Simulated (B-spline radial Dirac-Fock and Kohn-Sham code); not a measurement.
## Relativistic shifts of the levels of Rf⁶⁸⁺

System: rutherfordium as Rf⁶⁸⁺, 1s2 2s2 2p6 3s2 3p6 3d10 4s2 4p6 (predicted ground configuration).

Both columns are ΔSCF binding energies of the configuration average from a radial atomic solver: non-relativistic Hartree-Fock with a point nucleus, and Dirac-Fock with a finite nucleus and the Coulomb interaction alone, averaged over the two j levels with weights 2j+1.

| shell | Hartree-Fock (eV) | Dirac-Fock (eV) | shift (eV) | shift (%) |
| --- | --- | --- | --- | --- |
| 1s | 134616.0 | 162380.5 | +27764.57 | +20.63 |
| 2s | 27619.4 | 35554.9 | +7935.50 | +28.73 |
| 2p | 26938.8 | 29761.9 | +2823.17 | +10.48 |
| 3s | 10236.8 | 12444.3 | +2207.53 | +21.56 |
| 3p | 9912.6 | 10812.2 | +899.58 | +9.08 |
| 3d | 9324.6 | 9361.3 | +36.67 | +0.39 |
| 4s | 5151.0 | 5957.0 | +805.95 | +15.65 |
| 4p | 4986.0 | 5335.5 | +349.49 | +7.01 |

Relativity binds 1s, 2s, 2p, 3s, 3p, 3d, 4s, 4p more strongly, among those listed most of all 2s in relative terms.

Values without a named source are computed, but for edge energies of neutral atoms, which are taken from tables.
